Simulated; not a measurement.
Input:

```yaml
crystal:
  periodic: [false, false, false]
  atoms:
    - { symbol: Ge, position_ang: [-0.8998, 0.8435, -0.2105] }
    - { symbol: Si, position_ang: [0.698, -1.2708, 0.3251] }
    - { symbol: H, position_ang: [-1.2578, 1.3396, -1.5748] }
    - { symbol: H, position_ang: [-1.0928, 1.8225, 0.9017] }
    - { symbol: H, position_ang: [-2.0023, -0.2265, 0.0545] }
    - { symbol: H, position_ang: [0.819, 0.5153, -0.2276] }
    - { symbol: Cl, position_ang: [1.3009, 2.1437, -0.6825] }
    - { symbol: H, position_ang: [0.4958, -1.3627, 1.7698] }
    - { symbol: H, position_ang: [-0.1549, -2.2432, -0.3545] }
    - { symbol: H, position_ang: [2.0939, -1.5613, -0.0013] }
basis:
  gaussian: { orbitals: def2-SVP }
hamiltonian:
  xc: pbe
relax:
  f_tol: 0.15
  max_steps: 25
  restrain:
    - { distance: [0, 6], at: 3.52, k: 30.0 }
    - { distance: [5, 1], at: 2.72, k: 30.0 }
    - { distance: [0, 1], at: 2.31, k: 30.0 }
    - { distance: [5, 6], at: 1.33, k: 30.0 }
```

Command:

```bash
$ dft run input.yaml --threads 2 --pin off --max-ram 3072MiB --backend cpu --events-out ev --progress --plain --runs-dir out
```

Hardware: 2 threads of Arm Neoverse V1 (shared host).

Roughly how long does this run take, and how much memory?

28 s, with a peak of 0.11 GiB, for 13 ionic steps.
